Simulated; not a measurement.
Results of a calculation; reference values are marked as such.
Rn36+, configuration [Kr] 4d10 4f4 (the NIST ground configuration). Code: a radial shooting solver on a logarithmic mesh with Libxc functionals. Model: scalar-relativistic Kohn-Sham, r2SCAN, spin-polarised, spherical densities, finite nucleus; open shells are filled with parallel spins first (spin-orbit coupling, left out, can overturn this in heavy ions); meta-GGA in the generalised Kohn-Sham scheme; Fermi nuclear charge, rms radius 5.6915 fm.

Local quantities along the radius. ELF = 1/(1 + alpha^2) is the electron localisation function; alpha = (tau - tau_W)/tau_unif compares the Pauli kinetic energy density with that of the uniform gas (summed over spins). tau is taken from the large components.

```
   r/bohr * ELF (the largest magnitude, 1, reaches the edge; | marks zero)
0.0007532 |                                                      *
 0.000973 |                                                      *
 0.001257 |                                                      *
 0.001624 |                                                      *
 0.002097 |                                                      *
 0.002731 |                                                      *
 0.003528 |                                                      *
 0.004557 |                                                      *
 0.005886 |                                                     *
 0.007604 |                                                     *
 0.009822 |                                                 *
  0.01269 |                                        *
  0.01639 |                         *
  0.02117 |                 *
  0.02735 |                       *
  0.03561 |                                   *
    0.046 |                                        *
  0.05942 |                                *
  0.07676 |                   *
  0.09915 |                        *
   0.1281 |                                     *
   0.1654 |                                   *
   0.2137 |              *
   0.2761 |                         *
   0.3566 |                                         *
   0.4606 |                                     *
   0.5998 |               *
   0.7748 |*
    1.001 *
    1.293 *
```

On this mesh the ELF has minima near r = 0.021, 0.087, 0.21 bohr, which separate the shells, and maxima near 0.046 (0.74), 0.15 (0.73), 0.41 (0.77).

The run behind this needed 0.17 s of wall time on one thread of Arm Neoverse V2. The host was shared with other jobs.
